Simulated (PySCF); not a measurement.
PySCF input:

```python
from pyscf import gto, scf, dft

mol = gto.M(
    atom='''
    Al   -0.00000000   -0.00000000   -0.11472573
    H     0.00000000    0.00000000    1.49143454
    ''',
    basis='def2-tzvpd',
    charge=0,
    spin=2,
    symmetry='C2v',
    verbose=4,
)

mf = dft.UKS(mol, xc='tpssh').density_fit(auxbasis='def2-universal-jkfit')
mf.grids.level = 3
mf.conv_tol = 1e-9
mf.max_cycle = 100
mf.max_memory = 1500
mf.kernel()
if not mf.converged:
    mf = mf.newton()
    mf.kernel(mf.make_rdm1())
mf.analyze()
```

### Question
Predict the final energy.

### Answer
-242.93117 Eh (TPSSh/def2-TZVPD).

This is an excited triplet: at this geometry the singlet lies 1.87 eV lower at CCSD(T)/CBS(aug-cc-pV(T+d)Z,aug-cc-pV(Q+d)Z).
